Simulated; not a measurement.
Consider the cleavage of the Si–B bond: `CS[SiH2]BO` + H₂S → `CS[SiH2]S` + `BO`.

Calculated with an electronic-structure code (gas phase, PBE0-D4/def2-TZVP geometries, no zero-point term in ΔE). CCSD(T)/CBS adds triple-zeta CCSD(T) − MP2 to the extrapolated MP2 energy (def2 sets, frozen cores). This one scheme is used for every species. Functionals use def2-TZVPP. Each species was taken in one conformer, which may not be the lowest.

```json
{"level": "PBE-D4", "ΔE (eV)": "-0.86"}
{"level": "B2PLYP", "ΔE (eV)": "-0.96"}
```

Q: What does CCSD(T)/CBS give? (Best estimate.)

A: Computed: -0.94 eV. The listed levels differ from it by 0.08, -0.02 eV.

Largest T1 diagnostic among the species: 0.014.

From PBE to PBE0 (25 % exact exchange), in def2-TZVPP and without D4, ΔE moves by −0.05 eV.

CCSD(T)/CBS has its own doubt, a few kJ/mol and more with outer-core shells, so smaller differences from it don't rank the levels.

Wall times of runs on species here: CCSD(T)/def2-TZVPP single point (4 runs), 0.3 s to 4.8 min each. They ran on 2 to 4 threads of AMD EPYC 7B13 or Arm Neoverse V1 (where recorded). Some shared hosts; development build.
